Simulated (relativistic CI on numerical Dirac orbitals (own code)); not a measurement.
## Sg I: sensitivity of the levels to the model

Base calculation: Dirac-Coulomb-Breit CI, orbitals from a KLI potential per configuration, model QED (radiative potential, 1s self-energy scaled to tabulated hydrogen-like ionisation energies), valence Slater integrals scaled by 0.85, P86 correlation energy added to each configuration.

CI space (outside the closed core [Rn] 5f14): 6d⁴7s², 6d³7s²7p, 6d⁵7s, 6d⁴7s7p, 6d⁶, 6d⁴7s7d, 6d³7s²8s, 6d³7s²8p, 6d³7s²7d, 6d⁵7p, 6d³7s²9s, 6d³7s²6f, 6d³7s²9p, 6d³7s²8d, 6d³7s²10s, 6d⁴7s8s, 6d³7s²7f, 6d³7s²10p, 6d³7s²9d, 6d³7s²5g, 6d³7s²10d, 6d⁵7d, 6d²7s²7p7d, 6d²7s²7p², 6d7s²7p³, 6d²7s7p³, 6d²7s7p²7d, 6d7s²7p²8s, 6d7s²7p²8p, 6d⁴7p², 6d³7p³, 6d³7p²8s, 6d³7p²8p. Double excitations out of closed p, d and f shells are left out; levels of such configurations are missing from the list, as are those of other unlisted configurations, and high levels can miss mixing partners. These lack a partner that the ground configuration has and come out too high: 6d³7s²7d, 6d³7s²9s, 6d³7s²6f, 6d³7s²9p, 6d³7s²8d.

Variants: (1) self-excluded LDA correlation estimate; (2) no correlation estimate; (3) Breit term removed; (4) only the first 3 configurations. Shifts of the energy above 6d⁴7s² ⁵D0, in cm⁻¹, for the lowest level and the first level of each name with at least 55 % of one term (blank where a level changes its place among those of its configuration and J or its character, or is not in the variant):

```csv
Level,Base,Δ(1),Δ(2),Δ(3),Δ(4)
6d⁴7s² ⁵D0,0.0,0.0,0.0,0.0,0.0
6d⁴7s² ⁵D1,3689.7,-8.3,+44.5,+214.2,-656.3
6d⁴7s² ⁵D2,6443.6,-13.6,+64.5,+319.7,-868.1
6d⁴7s² ⁵D3,8419.2,-16.7,+70.5,+352.4,-895.9
6d³7s²7p ⁵G°3,15764.8,+488.4,-2580.3,+35.3,+206.8
6d⁴7s² ³H5,18991.1,-28.5,+118.5,+428.0,-1705.3
6d⁴7s² ³G4,20224.4,-44.4,+148.3,+461.9,-1423.1
6d⁴7s7p ⁷F°1,20552.9,+334.7,-2140.6,+141.7,
6d⁴7s² ³H6,21498.4,-24.2,+119.1,+449.7,-1999.6
6d⁴7s² ¹I6,29823.8,-28.6,+126.6,+649.1,-2090.1
```

Correlation outside the listed configurations is missing or only estimated: errors of thousands of cm⁻¹ between configurations and terms are usual at this charge. Rates and lifetimes follow the computed energies and can be off by large factors. The fine structure of a lone outer electron comes out too small, for d and f at times inverted, and misplaced configurations move strength between like terms.

Ionisation energy from the two ground configurations alone: base 7.665 eV; self-excluded LDA correlation estimate 7.799 eV; no correlation estimate 6.605 eV; Breit term removed 7.673 eV. The NIST ASD value (semi-empirical) is 7.8 eV.

LS names give the leading component of a level, which can be under half, so a name can repeat, a term be missing and a line seem to break the LS rules.

Time and hardware: 5 timed runs behind this needed 0.55 to 16 s of wall time each (median 16 s), on one thread of Arm Neoverse V2. The hosts were shared, so the times are rough.
